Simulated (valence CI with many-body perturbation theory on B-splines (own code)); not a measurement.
Which ion has this spectrum?

A relativistic CI+MBPT calculation for an atom or ion with 13 electrons gives these levels (Ry):

| J | Parity | E | g |
| --- | --- | --- | --- |
| 1/2 | odd | 0.00 | 0.63 |
| 1/2 | even | 21.01 | 2.00 |
| 3/2 | odd | 125.76 | 1.31 |
| 3/2 | even | 143.14 | 1.58 |
| 5/2 | even | 145.23 | 1.31 |
| 3/2 | even | 146.82 | 0.96 |
| 1/2 | even | 148.56 | 1.29 |
| 3/2 | even | 152.15 | 0.84 |
| 3/2 | odd | 165.91 | 0.60 |
| 5/2 | odd | 168.17 | 0.99 |
| 3/2 | odd | 168.29 | 1.15 |
| 1/2 | odd | 171.38 | 0.41 |
| 3/2 | odd | 172.96 | 1.25 |
| 5/2 | even | 175.59 | 1.18 |

The energies are calculated, and their last digits are not significant.

Q: Which is it?
A. Cf85+
B. Rf91+
C. Lr90+
D. Md88+

A: D. Md88+, ground level (3s^2 3p1/2) J=1/2.

Timing: the calculation behind this took 82 s (wall time) on one thread of Arm Neoverse V2. The host was shared with other jobs.
